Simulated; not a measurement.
One composition, many first guesses: CdCl2, drawn as [Cl][Cd][Cl]. Multiplicity 1 throughout.

Atoms are numbered as in this bent force-field geometry (relaxed CdCl2 is linear), which each start damages in one way:

```xyz
3

Cd     0.5425    -0.4395     0.5113
Cl     1.1111     0.5096    -1.4749
Cl    -1.6536    -0.0702     0.9637
```
Charge 0, spin multiplicity 1.

A. positions of Cd1 and Cl3 exchanged
B. bond Cd1-Cl3 stretched by 0.9 A
C. bond Cd1-Cl2 stretched by 0.5 A
D. positions of Cd1 and Cl2 exchanged
E. all coordinates scaled by 0.88

Question: Which candidates end with the intended bonds (PBE-D3(BJ)/def2-TZVP with def2 ECPs, restricted)?

Answer: B, C, E. The others end as: A → lost Cd–Cl; formed Cl–Cl (bonds: 1 Cd–Cl, 1 Cl–Cl); D → lost Cd–Cl; formed Cl–Cl (bonds: 1 Cd–Cl, 1 Cl–Cl).

```json
[
 {"": "A", "first stationary point": "minimum", "ΔE (kcal/mol)": "58.1"},
 {"": "B", "first stationary point": "minimum", "ΔE (kcal/mol)": "0.0"},
 {"": "C", "first stationary point": "minimum", "ΔE (kcal/mol)": "0.0"},
 {"": "D", "first stationary point": "minimum", "ΔE (kcal/mol)": "58.1"},
 {"": "E", "first stationary point": "minimum", "ΔE (kcal/mol)": "0.0"}
]
```

ΔE is the electronic energy of the final structure above the lowest one found. Bonds are judged by distance (1.2 times the sum of covalent radii, 1.32 for bridging hydrogen, 1.5 where pieces are held stiffly; atoms across a flat four-ring of two O, N, S or halogen bridges, and doubly bridged s-block atoms, are not joined). These are local relaxations, not a global search.
